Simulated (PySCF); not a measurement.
Multinuclear NMR of C3H10O2Si3

Numbering as in the mapped SMILES `[SiH3:1][O:2][C@@:3]1([SiH3:4])[CH:5]=[CH:6][O:7][SiH2:8]1` (H(Xn): hydrogen on atom n). Ha(Si8) is pro-R; Hb(Si8) is pro-S.

- GIAO PBE0/pcSseg-1 shieldings
- geometry: GFN2-xTB
- code: PySCF 2.14
- relativity neglected, no solvent, one computed conformer, one averaged value for each set of equivalent atoms

Problem. What are the 29Si shifts?

Solution. 
| atoms | environment | σ (ppm) | δ (ppm) |
| --- | --- | --- | --- |
| Si8 | silicon bonded to C, O, 2 H, in a 5-membered ring | 351.7 | -9.1 |
| Si1 | silicon bonded to O, 3 H | 395.3 | -44.9 |
| Si4 | silicon bonded to C, 3 H | 410.0 | -57.1 |

Shieldings were converted by a linear fit to measured shifts: 29Si (scatter 8.9 ppm rms, 25.8 ppm with the 6 outliers that the fit left out vs TMS, solution or neat liquid). Occasional misses reach two or three times the rms, and more in compound classes unlike the fitted ones.

On a 600 MHz spectrometer 29Si resonates near 119.2 MHz, so 1 ppm is 119.2 Hz.

Problem. Where does 17O resonate?

Solution. 
```
atoms                                   environment  σ (ppm)  δ (ppm)
   O7  oxygen bonded to C, Si, in a 5-membered ring    219.9     66.4
   O2                        oxygen bonded to C, Si    320.2    -25.0
```

Shieldings were converted by a linear fit to measured shifts: 17O: δ = 266.70 − 0.911σ (rms 10.7 ppm, 155 shifts, 12.2 ppm with the 3 outliers that the fit left out vs liquid water, solution or neat liquid). A few per cent of atoms miss by over 2 rms, more outside the fitted compound classes.

On a 300 MHz spectrometer 17O resonates near 40.7 MHz, so 1 ppm is 40.7 Hz.

Cost: the PBE0/pcSseg-1 NMR shielding run behind this (18 atoms in its input) needed 74 s of wall time on one thread of Arm Neoverse N1, with a peak memory of 0.92 GiB. The host was shared, so the time is rough.
